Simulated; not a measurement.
Reactions of CH₃NOSSi (`OC1=N[SiH2]S1`).

Computed with an electronic-structure code on PBE0-D4/def2-TZVP structures; ΔE is electronic, products minus reactants. CBS: MP2 limit from def2 TZ/QZ plus the TZ coupled-cluster correction, frozen cores. This one scheme is used for every species, atoms too. Functionals use def2-TZVPP. No spin–orbit coupling; open shells (•) take unrestricted orbitals. Spin–orbit coupling would lower the free atoms: a little for C, O, S, Si. Each species was taken in one conformer, which may not be the lowest.

```
                                        reaction  ωB97X-V (kJ/mol)
                `OC1=N[SiH2]S1` → `N=C1S[SiH]1O`                -6
   `OC1=N[SiH2]S1` + NH₃ → `NC1=N[SiH2]S1` + H₂O               -12
   `OC1=N[SiH2]S1` + H–F → `FC1=N[SiH2]S1` + H₂O                31
`OC1=N[SiH2]S1` → C• + 3 H• + N• + O• + S• + Si•              3043
```

(1) Give the CCSD(T)/CBS values in the same order. (Estimate.)

Largest T1 diagnostic: 0.015, for `N=C1S[SiH]1O`.

Results:

(1) Computed: -20, -16, 35, 3012 kJ/mol.

Wall-clock times of runs on species here (2 to 9 atoms): PBE0-D4/def2-TZVPP single point (7 runs), 0.15 to 4.6 s each; CCSD(T)/def2-TZVPP single point (7 runs), 0.25 s to 2.3 min each. They ran on 2 to 4 threads of various AMD EPYC and Arm Neoverse processors (where recorded). Some hosts were shared, and the program was a development build.
